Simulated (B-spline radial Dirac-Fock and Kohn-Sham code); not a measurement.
**K-shell conversion coefficients of Rn against transition energy**

Method: a Dirac-Hartree-Slater potential of the neutral atom with a Latter tail (no hole, which puts coefficients of high multipoles low close above an edge), finite nucleus with surface currents. Computed with a radial atomic solver. Subshells within 1 keV of threshold and pair formation are left out.

| energy (keV) | E2 | E5 | M1 | M3 | M4 | M5 |
| --- | --- | --- | --- | --- | --- | --- |
| 100 | 0.304 | 0.000268 | 10.8 | 72.8 | 21.2 | 1.86 |
| 172 | 0.220 | 2.75 | 2.29 | 26.2 | 63.9 | 153 |
| 200 | 0.164 | 2.65 | 1.50 | 16.1 | 41.3 | 105 |
| 231 | 0.121 | 2.21 | 1.00 | 9.92 | 25.7 | 66.7 |
| 249 | 0.103 | 1.94 | 0.812 | 7.68 | 19.8 | 51.3 |
| 361 | 0.0463 | 0.815 | 0.293 | 2.14 | 5.12 | 12.3 |
| 461 | 0.0279 | 0.420 | 0.152 | 0.938 | 2.08 | 4.63 |
| 500 | 0.0237 | 0.335 | 0.122 | 0.717 | 1.55 | 3.35 |
| 504 | 0.0233 | 0.328 | 0.120 | 0.699 | 1.50 | 3.24 |
| 560 | 0.0189 | 0.244 | 0.0904 | 0.496 | 1.03 | 2.14 |
| 616 | 0.0157 | 0.187 | 0.0703 | 0.366 | 0.735 | 1.48 |
| 921 | 0.00740 | 0.0629 | 0.0245 | 0.107 | 0.189 | 0.331 |
| 982 | 0.00659 | 0.0532 | 0.0208 | 0.0884 | 0.154 | 0.264 |
| 1000 | 0.00637 | 0.0507 | 0.0198 | 0.0839 | 0.145 | 0.248 |
| 1130 | 0.00511 | 0.0370 | 0.0144 | 0.0591 | 0.0992 | 0.163 |
| 2000 | 0.00184 | 0.00938 | 0.00329 | 0.0127 | 0.0191 | 0.0276 |
| 2110 | 0.00167 | 0.00830 | 0.00286 | 0.0111 | 0.0165 | 0.0237 |
| 2150 | 0.00161 | 0.00796 | 0.00272 | 0.0106 | 0.0157 | 0.0224 |

**Question.** How fast do they fall between 2000 and 2150 keV?

**Answer.** As powers of the energy: E2 E^-1.79, E5 E^-2.27, M1 E^-2.60, M3 E^-2.55, M4 E^-2.69, M5 E^-2.86.
